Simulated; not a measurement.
Neutral carbon, configuration [He] 2s2 2p1 3d1 (not the ground configuration).

Method: non-relativistic Kohn-Sham, SCAN, spin-unpolarised, spherical densities, point nucleus; meta-GGA in the generalised Kohn-Sham scheme; computed with a radial shooting solver on a logarithmic mesh with Libxc functionals.

Energy parts (hartree):
part                     energy
total                 -37.41694
kinetic                37.30305
electron-nucleus      -85.43968
Hartree                15.53195
exchange-correlation   -4.81226

Orbitals (lengths in bohr, moments of r in powers of bohr; r(max) is where P^2 peaks):
1s: occ. 2; eigenvalue (hartree) -10.63652; r(max) 0.1741; <r^2> 0.09847; <r^4> 0.02569
2s: occ. 2; eigenvalue (hartree) -0.86282; r(max) 1.175; <r^2> 2.556; <r^4> 11.91
2p: occ. 1; eigenvalue (hartree) -0.50979; r(max) 1.127; <r^2> 2.886; <r^4> 18.10
3d: occ. 1; eigenvalue (hartree) -0.02342; r(max) 9.614; <r^2> 134.5; <r^4> 28570

The highest occupied level is 3d at -0.637 eV. The density falls to 0.001 e/bohr^3 at r = 3.21 bohr. Summed over all electrons, <r^2> = 142.7 bohr^2, which gives a Langevin (diamagnetic) susceptibility term of -113 x 10^-6 cm^3/mol. Virial ratio -V/T = 2.00305. The electron density at the nucleus is 129 e/bohr^3.

Empty levels of this run are not shown, since the potential may be unsettled where no density lies.

The calculation behind this took 0.08 s (wall time) on one thread (processor not recorded).
